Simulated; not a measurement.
A geometry optimisation of C2H6BNO with PBE-D3(BJ)/def2-SVP

The starting geometry of this gas-phase singlet was optimised with GFN2-xTB; its bonds are those of `B[C@@]1(N)CO1`.

```
atom    x (Å)    y (Å)    z (Å)
   C   0.7385  -0.2460   0.3441
   C  -0.7394  -0.2837   0.6450
   B   1.5890  -1.3049   1.1035
   N   1.1550   0.1767  -0.9571
   O   0.0719   0.7570   1.0735
   H   2.3419  -1.9656   0.5078
   H   1.4148  -1.4531   2.2455
   H   0.5101   0.8432  -1.3665
   H   1.2953  -0.6073  -1.5798
   H  -1.1354  -0.9297   1.4204
   H  -1.4246  -0.0565  -0.1665
```

Predict what becomes of its bonds when it is optimised with PBE-D3(BJ)/def2-SVP.

It rearranges, giving a structure given below by its coordinates. Contacts that open: C1–C2 (1.51 → 2.07 Å). Contacts that close: C2–B3 (2.58 → 1.66 Å).

The energy falls by 1.52 eV over 23 steps:

```json
{"step": "1", "E − E(last) (eV)": "1.524"}
{"step": "3", "E − E(last) (eV)": "1.360"}
{"step": "6", "E − E(last) (eV)": "1.312"}
{"step": "8", "E − E(last) (eV)": "1.288"}
{"step": "11", "E − E(last) (eV)": "1.089"}
{"step": "13", "E − E(last) (eV)": "0.653"}
{"step": "16", "E − E(last) (eV)": "0.115"}
{"step": "18", "E − E(last) (eV)": "0.011"}
{"step": "21", "E − E(last) (eV)": "0.000"}
{"step": "23", "E − E(last) (eV)": "0.000"}
```

Final geometry (Å):

```yaml
atoms:
  - { symbol: C, position_ang: [0.7789, -0.1041, -0.1304] }
  - { symbol: C, position_ang: [-0.6594, -0.8129, 1.1719] }
  - { symbol: B, position_ang: [0.8876, -1.3387, 0.8813] }
  - { symbol: N, position_ang: [1.4681, 0.5712, -1.0439] }
  - { symbol: O, position_ang: [-0.4559, 0.2788, 0.1338] }
  - { symbol: H, position_ang: [1.0195, -2.4265, 0.3188] }
  - { symbol: H, position_ang: [1.7191, -1.1716, 1.7744] }
  - { symbol: H, position_ang: [1.0656, 1.3718, -1.5404] }
  - { symbol: H, position_ang: [2.4228, 0.2863, -1.2577] }
  - { symbol: H, position_ang: [-0.9045, -0.3065, 2.1264] }
  - { symbol: H, position_ang: [-1.5246, -1.4180, 0.8357] }
```

Frequencies at the end are all real (lowest 155 cm⁻¹). Run with an electronic-structure code, 21 s on 2 threads of Intel(R) Xeon(R) 6975P-C (Granite Rapids) (shared host).
